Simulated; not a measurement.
Geometry optimisation of `[SH][GaH][CH2][SbH2]`.

```yaml
crystal:
  periodic: [false, false, false]
  atoms:
    - {symbol: S, position_ang: [-1.590920, 1.661940, -1.440280]}
    - {symbol: Ga, position_ang: [0.264840, 1.189760, -0.317730]}
    - {symbol: C, position_ang: [0.946830, -0.697680, -0.119490]}
    - {symbol: Sb, position_ang: [-0.863730, -1.851310, 0.207630]}
    - {symbol: H, position_ang: [-1.434860, 2.972190, -1.267270]}
    - {symbol: H, position_ang: [0.964920, 2.427100, 0.385800]}
    - {symbol: H, position_ang: [1.446650, -1.073610, -1.014840]}
    - {symbol: H, position_ang: [1.621240, -0.807290, 0.730590]}
    - {symbol: H, position_ang: [-0.078990, -2.932330, 1.274430]}
    - {symbol: H, position_ang: [-1.275970, -0.888770, 1.561160]}
basis:
  gaussian: {orbitals: def2-TZVP}
hamiltonian: {xc: pbe0, dispersion: d4}
relax: {f_tol: 0.005, max_steps: 150}
```

```sh
$ dft run in.yaml --threads 4 --pin off --events-out ev --progress --plain --max-ram 10444MiB
```

It prints (some lines left out):

```
Functional definition: PBE0
mean field -70875.21870110 eV, -2604.6162463166 hartree, gradient 4.4e-5 eV, S^2 0.000000; 0 other end points of the search recorded, 0 dependent functions left out
relax step   1: F+E_penalty+E_count = -70875.47620026 eV  Δ(F+E_penalty+E_count) = +0.000e0 eV  max|allowed force component| = 6.823e-1 eV/Å  Δτ_max = 0.0000 Å  (29 SCF iters, accepted)
mean field -70875.25740324 eV, -2604.6176685940 hartree, gradient 1.1e-5 eV, S^2 0.000000; 0 other end points of the search recorded, 0 dependent functions left out
relax step   2: F+E_penalty+E_count = -70875.51229013 eV  Δ(F+E_penalty+E_count) = -3.609e-2 eV  max|allowed force component| = 4.982e-1 eV/Å  Δτ_max = 0.1948 Å  (36 SCF iters, accepted)
mean field -70875.32497502 eV, -2604.6201518111 hartree, gradient 1.1e-5 eV, S^2 0.000000; 0 other end points of the search recorded, 0 dependent functions left out
relax step   3: F+E_penalty+E_count = -70875.58291054 eV  Δ(F+E_penalty+E_count) = -7.062e-2 eV  max|allowed force component| = 2.115e-1 eV/Å  Δτ_max = 0.1240 Å  (30 SCF iters, accepted)
mean field -70875.33136810 eV, -2604.6203867527 hartree, gradient 8.8e-6 eV, S^2 0.000000; 0 other end points of the search recorded, 0 dependent functions left out
relax step   4: F+E_penalty+E_count = -70875.59033914 eV  Δ(F+E_penalty+E_count) = -7.429e-3 eV  max|allowed force component| = 9.197e-2 eV/Å  Δτ_max = 0.0370 Å  (32 SCF iters, accepted)
mean field -70875.33454448 eV, -2604.6205034825 hartree, gradient 8.8e-6 eV, S^2 0.000000; 0 other end points of the search recorded, 0 dependent functions left out
relax step   5: F+E_penalty+E_count = -70875.59380387 eV  Δ(F+E_penalty+E_count) = -3.465e-3 eV  max|allowed force component| = 5.337e-2 eV/Å  Δτ_max = 0.0419 Å  (32 SCF iters, accepted)
mean field -70875.33825726 eV, -2604.6206399244 hartree, gradient 8.8e-6 eV, S^2 0.000000; 0 other end points of the search recorded, 0 dependent functions left out
relax step   6: F+E_penalty+E_count = -70875.59645557 eV  Δ(F+E_penalty+E_count) = -2.652e-3 eV  max|allowed force component| = 4.541e-2 eV/Å  Δτ_max = 0.0392 Å  (32 SCF iters, accepted)
mean field -70875.34707268 eV, -2604.6209638854 hartree, gradient 2.2e-5 eV, S^2 0.000000; 0 other end points of the search recorded, 0 dependent functions left out
relax step   7: F+E_penalty+E_count = -70875.60223220 eV  Δ(F+E_penalty+E_count) = -5.777e-3 eV  max|allowed force component| = 1.435e-1 eV/Å  Δτ_max = 0.1965 Å  (30 SCF iters, accepted)
mean field -70875.35122410 eV, -2604.6211164473 hartree, gradient 9.2e-6 eV, S^2 0.000000; 0 other end points of the search recorded, 0 dependent functions left out
relax step   8: F+E_penalty+E_count = -70875.60535865 eV  Δ(F+E_penalty+E_count) = -3.126e-3 eV  max|allowed force component| = 1.082e-1 eV/Å  Δτ_max = 0.0662 Å  (31 SCF iters, accepted)
mean field -70875.35833151 eV, -2604.6213776398 hartree, gradient 1.7e-5 eV, S^2 0.000000; 0 other end points of the search recorded, 0 dependent functions left out
relax step   9: F+E_penalty+E_count = -70875.61354780 eV  Δ(F+E_penalty+E_count) = -8.189e-3 eV  max|allowed force component| = 7.561e-2 eV/Å  Δτ_max = 0.2000 Å  (30 SCF iters, accepted)
mean field -70875.35757109 eV, -2604.6213496947 hartree, gradient 1.9e-5 eV, S^2 0.000000; 0 other end points of the search recorded, 0 dependent functions left out
relax step  10: F+E_penalty+E_count = -70875.61398753 eV  Δ(F+E_penalty+E_count) = -4.397e-4 eV  max|allowed force component| = 1.761e-1 eV/Å  Δτ_max = 0.1952 Å  (31 SCF iters, accepted)
mean field -70875.36518135 eV, -2604.6216293665 hartree, gradient 8.9e-6 eV, S^2 0.000000; 0 other end points of the search recorded, 0 dependent functions left out
relax step  11: F+E_penalty+E_count = -70875.62136996 eV  Δ(F+E_penalty+E_count) = -7.382e-3 eV  max|allowed force component| = 1.392e-1 eV/Å  Δτ_max = 0.0821 Å  (31 SCF iters, accepted)
mean field -70875.36957417 eV, -2604.6217907999 hartree, gradient 8.9e-6 eV, S^2 0.000000; 0 other end points of the search recorded, 0 dependent functions left out
relax step  12: F+E_penalty+E_count = -70875.62508996 eV  Δ(F+E_penalty+E_count) = -3.720e-3 eV  max|allowed force component| = 1.204e-1 eV/Å  Δτ_max = 0.0490 Å  (32 SCF iters, accepted)
mean field -70875.38188788 eV, -2604.6222433204 hartree, gradient 1.2e-5 eV, S^2 0.000000; 0 other end points of the search recorded, 0 dependent functions left out
relax step  13: F+E_penalty+E_count = -70875.63775731 eV  Δ(F+E_penalty+E_count) = -1.267e-2 eV  max|allowed force component| = 8.419e-2 eV/Å  Δτ_max = 0.2000 Å  (31 SCF iters, accepted)
mean field -70875.38625119 eV, -2604.6224036688 hartree, gradient 1.5e-5 eV, S^2 0.000000; 0 other end points of the search recorded, 0 dependent functions left out
relax step  14: F+E_penalty+E_count = -70875.64297951 eV  Δ(F+E_penalty+E_count) = -5.222e-3 eV  max|allowed force component| = 2.976e-1 eV/Å  Δτ_max = 0.1951 Å  (31 SCF iters, accepted)
mean field -70875.39137400 eV, -2604.6225919287 hartree, gradient 8.4e-6 eV, S^2 0.000000; 0 other end points of the search recorded, 0 dependent functions left out
relax step  15: F+E_penalty+E_count = -70875.64844832 eV  Δ(F+E_penalty+E_count) = -5.469e-3 eV  max|allowed force component| = 3.055e-1 eV/Å  Δτ_max = 0.0748 Å  (33 SCF iters, accepted)
mean field -70875.40312178 eV, -2604.6230236519 hartree, gradient 1.5e-5 eV, S^2 0.000000; 0 other end points of the search recorded, 0 dependent functions left out
relax step  16: F+E_penalty+E_count = -70875.66024815 eV  Δ(F+E_penalty+E_count) = -1.180e-2 eV  max|allowed force component| = 2.567e-1 eV/Å  Δτ_max = 0.2000 Å  (30 SCF iters, accepted)
mean field -70875.40946437 eV, -2604.6232567375 hartree, gradient 8.7e-6 eV, S^2 0.000000; 0 other end points of the search recorded, 0 dependent functions left out
relax step  17: F+E_penalty+E_count = -70875.66673832 eV  Δ(F+E_penalty+E_count) = -6.490e-3 eV  max|allowed force component| = 4.842e-2 eV/Å  Δτ_max = 0.1193 Å  (31 SCF iters, accepted)
mean field -70875.40957550 eV, -2604.6232608216 hartree, gradient 9.9e-6 eV, S^2 0.000000; 0 other end points of the search recorded, 0 dependent functions left out
relax step  18: F+E_penalty+E_count = -70875.66680680 eV  Δ(F+E_penalty+E_count) = -6.849e-5 eV  max|allowed force component| = 2.635e-1 eV/Å  Δτ_max = 0.1954 Å  (31 SCF iters, accepted)
mean field -70875.41337149 eV, -2604.6234003218 hartree, gradient 8.1e-6 eV, S^2 0.000000; 0 other end points of the search recorded, 0 dependent functions left out
relax step  19: F+E_penalty+E_count = -70875.67067944 eV  Δ(F+E_penalty+E_count) = -3.873e-3 eV  max|allowed force component| = 7.639e-2 eV/Å  Δτ_max = 0.0504 Å  (32 SCF iters, accepted)
mean field -70875.41529159 eV, -2604.6234708839 hartree, gradient 7.8e-6 eV, S^2 0.000000; 0 other end points of the search recorded, 0 dependent functions left out
relax step  20: F+E_penalty+E_count = -70875.67237451 eV  Δ(F+E_penalty+E_count) = -1.695e-3 eV  max|allowed force component| = 1.355e-2 eV/Å  Δτ_max = 0.0495 Å  (32 SCF iters, accepted)
mean field -70875.41631980 eV, -2604.6235086699 hartree, gradient 8.2e-6 eV, S^2 0.000000; 0 other end points of the search recorded, 0 dependent functions left out
relax step  21: F+E_penalty+E_count = -70875.67295513 eV  Δ(F+E_penalty+E_count) = -5.806e-4 eV  max|allowed force component| = 5.937e-2 eV/Å  Δτ_max = 0.1110 Å  (31 SCF iters, accepted)
mean field -70875.41669420 eV, -2604.6235224291 hartree, gradient 7.8e-6 eV, S^2 0.000000; 0 other end points of the search recorded, 0 dependent functions left out
relax step  22: F+E_penalty+E_count = -70875.67324534 eV  Δ(F+E_penalty+E_count) = -2.902e-4 eV  max|allowed force component| = 2.674e-2 eV/Å  Δτ_max = 0.0148 Å  (34 SCF iters, accepted)
mean field -70875.41610800 eV, -2604.6235008865 hartree, gradient 7.8e-6 eV, S^2 0.000000; 0 other end points of the search recorded, 0 dependent functions left out
relax step  23: F+E_penalty+E_count = -70875.67298820 eV  Δ(F+E_penalty+E_count) = +2.571e-4 eV  max|allowed force component| = 6.531e-2 eV/Å  Δτ_max = 0.0281 Å  (31 SCF iters, rejected (line search))
mean field -70875.41687791 eV, -2604.6235291803 hartree, gradient 7.8e-6 eV, S^2 0.000000; 0 other end points of the search recorded, 0 dependent functions left out
relax step  24: F+E_penalty+E_count = -70875.67341775 eV  Δ(F+E_penalty+E_count) = -1.724e-4 eV  max|allowed force component| = 1.332e-2 eV/Å  Δτ_max = 0.0135 Å  (33 SCF iters, accepted)
mean field -70875.41705486 eV, -2604.6235356830 hartree, gradient 7.8e-6 eV, S^2 0.000000; 0 other end points of the search recorded, 0 dependent functions left out
relax step  25: F+E_penalty+E_count = -70875.67348804 eV  Δ(F+E_penalty+E_count) = -7.029e-5 eV  max|allowed force component| = 9.243e-3 eV/Å  Δτ_max = 0.0121 Å  (33 SCF iters, accepted)
mean field -70875.41718274 eV, -2604.6235403823 hartree, gradient 7.8e-6 eV, S^2 0.000000; 0 other end points of the search recorded, 0 dependent functions left out
relax step  26: F+E_penalty+E_count = -70875.67352402 eV  Δ(F+E_penalty+E_count) = -3.598e-5 eV  max|allowed force component| = 1.019e-2 eV/Å  Δτ_max = 0.0174 Å  (34 SCF iters, accepted)
mean field -70875.41729891 eV, -2604.6235446515 hartree, gradient 7.8e-6 eV, S^2 0.000000; 0 other end points of the search recorded, 0 dependent functions left out
relax step  27: F+E_penalty+E_count = -70875.67354813 eV  Δ(F+E_penalty+E_count) = -2.411e-5 eV  max|allowed force component| = 1.057e-2 eV/Å  Δτ_max = 0.0186 Å  (33 SCF iters, accepted)
mean field -70875.41739390 eV, -2604.6235481425 hartree, gradient 7.8e-6 eV, S^2 0.000000; 0 other end points of the search recorded, 0 dependent functions left out
relax step  28: F+E_penalty+E_count = -70875.67355373 eV  Δ(F+E_penalty+E_count) = -5.602e-6 eV  max|allowed force component| = 6.908e-3 eV/Å  Δτ_max = 0.0114 Å  (33 SCF iters, accepted)
mean field -70875.41738836 eV, -2604.6235479388 hartree, gradient 7.8e-6 eV, S^2 0.000000; 0 other end points of the search recorded, 0 dependent functions left out
relax step  29: F+E_penalty+E_count = -70875.67355938 eV  Δ(F+E_penalty+E_count) = -5.650e-6 eV  max|allowed force component| = 4.254e-3 eV/Å  Δτ_max = 0.0025 Å  (34 SCF iters, accepted)
mean field -70875.41738836 eV, -2604.6235479388 hartree, gradient 7.8e-6 eV, S^2 0.000000; 1 other end points of the search recorded, 0 dependent functions left out
Total energy: -70875.67359426 eV, -2604.6329633318 hartree
Atom 0 at    -1.046359     1.850564    -1.671246 Å, force     0.000080     0.000050    -0.000270 eV/Å
Atom 1 at     0.257535     0.993310    -0.104466 Å, force     0.001925    -0.003774    -0.000018 eV/Å
Atom 2 at     0.898913    -0.811225    -0.455414 Å, force    -0.003461     0.004254     0.001571 eV/Å
Atom 3 at    -0.490888    -2.102276     0.615865 Å, force    -0.000526     0.002274     0.002327 eV/Å
Atom 4 at    -1.346817     2.958827    -0.976199 Å, force    -0.000183     0.000087    -0.000014 eV/Å
Atom 5 at     0.512395     1.811939     1.199835 Å, force    -0.000106     0.000310    -0.000223 eV/Å
Atom 6 at     0.867438    -1.096478    -1.506342 Å, force     0.000683    -0.000504    -0.001193 eV/Å
Atom 7 at     1.888935    -1.019917    -0.049799 Å, force     0.001998    -0.000344    -0.000042 eV/Å
Atom 8 at     0.151652    -1.702971     2.151497 Å, force    -0.000091    -0.000938    -0.001932 eV/Å
Atom 9 at    -1.692795    -0.881773     0.796268 Å, force    -0.000320    -0.001414    -0.000205 eV/Å
Dipole moment:     0.222528    -0.177887     0.160467 e Å
```

Run time 2.9 min (4 threads of an Arm Neoverse V1 on a shared host); peak host memory 0.65 GiB.
